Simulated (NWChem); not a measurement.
C4H16Al2N2; SMILES of its parts [CH3][Al]([CH3])[NH2].[CH3][Al]([CH3])[NH2]

```xyz
24

Al     0.0000     1.4470     0.0000
Al     0.0000    -1.4470     0.0000
N     -0.0001     0.0000     1.3662
H     -0.8169     0.0000     1.9770
H      0.8168     0.0000     1.9770
C      1.7403     2.3917     0.0002
H      1.8558     3.0407    -0.8793
H      2.6015     1.7082     0.0011
H      1.8550     3.0419     0.8788
C     -1.7403     2.3918    -0.0003
H     -1.8549     3.0420    -0.8789
H     -1.8558     3.0408     0.8792
H     -2.6015     1.7083    -0.0012
N      0.0001     0.0000    -1.3662
H     -0.8168     0.0000    -1.9770
H      0.8169     0.0000    -1.9771
C      1.7403    -2.3917     0.0001
H      1.8551    -3.0420    -0.8785
H      1.8556    -3.0407     0.8796
H      2.6015    -1.7083    -0.0007
C     -1.7403    -2.3917    -0.0002
H     -1.8556    -3.0406    -0.8797
H     -2.6015    -1.7082     0.0006
H     -1.8552    -3.0420     0.8784
```
Atoms are numbered in this order, from 1.

Computed with NWChem. All runs use the structure optimised with B3LYP/6-31G* (spherical d). Not confirmed as a minimum by frequencies. GIAO values for the isolated, static molecule; σ is the absolute isotropic shielding, δ = σ(reference) − σ with the isolated reference molecule computed at the same levels (13C: tetramethylsilane, 1H: tetramethylsilane, 15N: ammonia).

For level PBE/pcSseg-1:

```yaml
"σ Al1 (ppm)": 387.5
"δ N3 (ppm)": 39.2
```

Question: Estimate the same quantities for level BHandHLYP/pcSseg-1.

Answer: 
* **σ Al1 (ppm)**: 415.3
* **δ N3 (ppm)**: 30.6
